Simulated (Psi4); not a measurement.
NO, charge +1, singlet, at a GFN2-xTB geometry (a state made from the parent by changing its charge). Base run: Psi4 with CCSD(T)/def2-TZVPP.

Psi4 was given this input:
```
memory 2 GB

molecule mol {
1 1
N    -0.000000   -0.000000   -0.561062
O     0.000000    0.000000    0.490929
}

set {
  basis def2-tzvpp
  reference rhf
  freeze_core true
}

energy('ccsd(t)')
print_variables()
```

Variants of this job, named by their change:

```
change                ΔE vs base (kcal/mol)  MP2 correlation (Eh)  basis functions
--------------------  ---------------------  --------------------  ---------------
base                                  0.000              -0.39923               62
method = fno-ccsd(t)                  0.000              -0.39923               62
method = ccsd                         11.82              -0.39923               62
method = mp4                              …              -0.39923               62
method = mp2                           8.77              -0.39922               62
method = qcisd(t)                    -0.521              -0.39923               62
method = dlpno-mp2                     8.77              -0.39921               62
method = mp3                              …              -0.39922               62
```

Problem. Some entries are withheld; supply them.

Solution. 
- method = mp4, ΔE vs base (kcal/mol): -5.53
- method = mp3, ΔE vs base (kcal/mol): 17.69
